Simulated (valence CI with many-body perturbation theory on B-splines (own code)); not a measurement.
Results of a calculation; reference values are marked as such.
Ladder of approximations for Cn LXXII

Method: relativistic CI+MBPT: five valence electrons over a frozen Dirac-Fock core [Kr], a basis of 7 s, 7 p, 8 d, 6 f, 4 g, 1 h functions for each j, with the one-electron correlation potential Σ1, the two-electron term Σ2, the three-electron term Σ3, Breit, model QED; selected CI, second order for the rest (own B-spline code, finite nucleus).

No measured spectrum was set against this ion. As an estimate, large intervals hold to a few tenths of a per cent, small ones and those within an open d or f shell to about a per cent. The list stops below the first excitations out of the core. Only levels of the ground parity were solved; by the run's estimate the other parity begins above the list, which can be wrong where configurations are misplaced. The start configuration was taken from a lighter ion of the sequence.

Each rung adds one term. CI alone is the Dirac-Coulomb CI over the frozen core; QED comes last and gives the full result, which names the levels. Energies are above (4d3/2^4 4d5/2) J=5/2 on the same rung, in eV.

Levels are named by their leading jj configuration (3d3/2^4 stands for four electrons in 3d with j = 3/2), which in mixed levels can hold well under half, so a name can repeat and another be missing. Letters in brackets count levels of one name in rising energy.

| Level | CI alone | + Σ1 | + Σ2 | + Σ3 | + Breit | Full |
| --- | --- | --- | --- | --- | --- | --- |
| (4d3/2^3 4d5/2^2) J=5/2 [a] | 148.21 | 148.53 | 149.10 | 149.21 | 147.02 | 147.33 |
| (4d3/2^3 4d5/2^2) J=7/2 [a] | 156.54 | 156.86 | 157.15 | 157.14 | 154.65 | 154.96 |
| (4d3/2^3 4d5/2^2) J=11/2 | 158.87 | 159.19 | 159.22 | 159.20 | 156.03 | 156.35 |
| (4d3/2^3 4d5/2^2) J=3/2 [a] | 157.44 | 157.76 | 158.26 | 158.20 | 156.10 | 156.41 |
| (4d3/2^3 4d5/2^2) J=9/2 | 162.36 | 162.68 | 162.73 | 162.67 | 159.89 | 160.21 |
| (4d3/2^3 4d5/2^2) J=5/2 [b] | 164.86 | 165.18 | 165.38 | 165.29 | 162.82 | 163.13 |
| (4d3/2^3 4d5/2^2) J=7/2 [b] | 167.78 | 168.10 | 168.13 | 167.96 | 165.42 | 165.74 |
| (4d3/2^3 4d5/2^2) J=1/2 | 168.45 | 168.77 | 168.99 | 168.84 | 166.65 | 166.97 |
| (4d3/2^3 4d5/2^2) J=3/2 [b] | 180.89 | 181.21 | 181.60 | 181.30 | 179.27 | 179.59 |

(1) How does the ionisation energy move along the ladder, and which term matters most?

## Answers

(1) CI alone 5325.3, + Σ1 5328.3, + Σ2 5332.5, + Σ3 5332.4, + Breit 5328.6, + QED 5328.6 eV. The largest step is Σ2, 4.3 eV.

Time and hardware: the calculation behind this took 2.3 min (wall time) on one thread of Arm Neoverse V1. The host was shared with other jobs.
